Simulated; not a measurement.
Results of a calculation; reference values are marked as such.
Species: Ac+. Configuration: [Rn] 7s2 (the NIST ground configuration).

Level of theory: scalar-relativistic Kohn-Sham, r2SCAN, spin-unpolarised, spherical densities, finite nucleus; meta-GGA in the generalised Kohn-Sham scheme; Fermi nuclear charge, rms radius 5.6697 fm (a radial shooting solver on a logarithmic mesh with Libxc functionals).

Energy parts (Ry):
part                        energy
total                  -51388.7052
kinetic                 59593.5612
electron-nucleus      -129313.2363
Hartree                 19220.9098
exchange-correlation     -889.9399

Orbitals (lengths in bohr, moments of r in powers of bohr; <r^-3> diverges for s and p1/2):
| orbital | occ. | eigenvalue (Ry) | <r^-3> |
|---|---|---|---|
| 1s | 2 | -7873.251 | - |
| 2s | 2 | -1456.532 | - |
| 2p | 6 | -1223.635 | 41320 |
| 3s | 2 | -364.6627 | - |
| 3p | 6 | -299.1858 | 9917 |
| 3d | 10 | -239.1867 | 1131 |
| 4s | 2 | -91.62829 | - |
| 4p | 6 | -70.12937 | 2555 |
| 4d | 10 | -47.33973 | 263.8 |
| 4f | 14 | -22.86370 | 57.58 |
| 5s | 2 | -20.14665 | - |
| 5p | 6 | -13.66995 | 566.3 |
| 5d | 10 | -6.54158 | 46.47 |
| 6s | 2 | -3.58165 | - |
| 6p | 6 | -2.03765 | 90.38 |
| 7s | 2 | -0.68152 | - |

The highest occupied level is 7s at -9.273 eV. Summed over all electrons, <r^2> = 88.66 bohr^2, which gives a Langevin (diamagnetic) susceptibility term of -70.2 x 10^-6 cm^3/mol. For comparison, the ionisation energy in NIST's Atomic Spectra Database is 11.75 eV (semi-empirical). In exact Kohn-Sham theory the highest level is minus the ionisation energy, but local and semilocal functionals leave it too shallow, through self-interaction and a potential that decays too fast; potentials with the right tail come closer. The density falls to 0.001 e/bohr^3 at r = 5.19 bohr. The electron density at the nucleus is 5.308e+06 e/bohr^3 (large components only).

Beside tabulated values, note that scalar-relativistic runs lack spin-orbit coupling.

The calculation behind this took 0.19 s of wall time on one thread of Arm Neoverse N1. The host was shared with other jobs.
